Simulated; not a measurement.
All-electron atom: No LIV in [Kr] 4d10 4f3.

Calculated with a radial shooting solver on a logarithmic mesh with Libxc functionals: scalar-relativistic Kohn-Sham, r2SCAN, spin-polarised, spherical densities, finite nucleus; open shells are filled with parallel spins first (spin-orbit coupling, left out, can overturn this in heavy ions); meta-GGA in the generalised Kohn-Sham scheme; Fermi nuclear charge, rms radius 5.9 fm (estimated from 0.836 A^(1/3) + 0.57 fm).

Energy parts (eV):
part                       energy
total                  -941178.78
kinetic                1175042.56
electron-nucleus      -2304382.11
Hartree                 200710.77
exchange-correlation    -12550.00

Orbitals (lengths in bohr, moments of r in powers of bohr; r(max) is where P^2 peaks; r(90%) holds 90 % of the orbital's charge):
[
 {"orbital": "1s up", "occ.": "1", "eigenvalue (eV)": "-152721.9", "r(90%)": "0.0218", "r(max)": "0.006631"},
 {"orbital": "1s down", "occ.": "1", "eigenvalue (eV)": "-152722.0", "r(90%)": "0.0218", "r(max)": "0.006631"},
 {"orbital": "2s up", "occ.": "1", "eigenvalue (eV)": "-31904.00", "r(90%)": "0.0765", "r(max)": "0.04083"},
 {"orbital": "2s down", "occ.": "1", "eigenvalue (eV)": "-31903.88", "r(90%)": "0.0765", "r(max)": "0.04083"},
 {"orbital": "2p up", "occ.": "3", "eigenvalue (eV)": "-25927.62", "r(90%)": "0.0770", "r(max)": "0.03612"},
 {"orbital": "2p down", "occ.": "3", "eigenvalue (eV)": "-25927.43", "r(90%)": "0.0770", "r(max)": "0.03612"},
 {"orbital": "3s up", "occ.": "1", "eigenvalue (eV)": "-10225.10", "r(90%)": "0.184", "r(max)": "0.1163"},
 {"orbital": "3s down", "occ.": "1", "eigenvalue (eV)": "-10216.98", "r(90%)": "0.184", "r(max)": "0.1162"},
 {"orbital": "3p up", "occ.": "3", "eigenvalue (eV)": "-8590.943", "r(90%)": "0.197", "r(max)": "0.1216"},
 {"orbital": "3p down", "occ.": "3", "eigenvalue (eV)": "-8581.917", "r(90%)": "0.197", "r(max)": "0.1215"},
 {"orbital": "3d up", "occ.": "5", "eigenvalue (eV)": "-7408.990", "r(90%)": "0.186", "r(max)": "0.1000"},
 {"orbital": "3d down", "occ.": "5", "eigenvalue (eV)": "-7401.960", "r(90%)": "0.185", "r(max)": "0.09996"},
 {"orbital": "4s up", "occ.": "1", "eigenvalue (eV)": "-4424.455", "r(90%)": "0.367", "r(max)": "0.2516"},
 {"orbital": "4s down", "occ.": "1", "eigenvalue (eV)": "-4413.479", "r(90%)": "0.367", "r(max)": "0.2518"},
 {"orbital": "4p up", "occ.": "3", "eigenvalue (eV)": "-3852.196", "r(90%)": "0.396", "r(max)": "0.2707"},
 {"orbital": "4p down", "occ.": "3", "eigenvalue (eV)": "-3842.500", "r(90%)": "0.397", "r(max)": "0.2709"},
 {"orbital": "4d up", "occ.": "5", "eigenvalue (eV)": "-3384.657", "r(90%)": "0.406", "r(max)": "0.2686"},
 {"orbital": "4d down", "occ.": "5", "eigenvalue (eV)": "-3374.635", "r(90%)": "0.407", "r(max)": "0.2688"},
 {"orbital": "4f up", "occ.": "3", "eigenvalue (eV)": "-2970.886", "r(90%)": "0.382", "r(max)": "0.2216"},
 {"orbital": "4f down", "occ.": "0", "eigenvalue (eV)": "-2958.124", "r(90%)": "0.383", "r(max)": "0.2218"}
]

The highest occupied level is 4f up at -2970.9 eV. Summed over all electrons, <r^2> = 2.134 bohr^2, which gives a Langevin (diamagnetic) susceptibility term of -1.69 x 10^-6 cm^3/mol. The spin density at the nucleus is -99.1 e/bohr^3 (1s 0.1, 2s -25.7, 3s -415.4, 4s 341.8). The density falls to 0.001 e/bohr^3 at r = 0.82 bohr. The electron density at the nucleus is 1.633e+07 e/bohr^3 (large components only).

The run behind this took 0.2 s of wall time on one thread (processor not recorded).
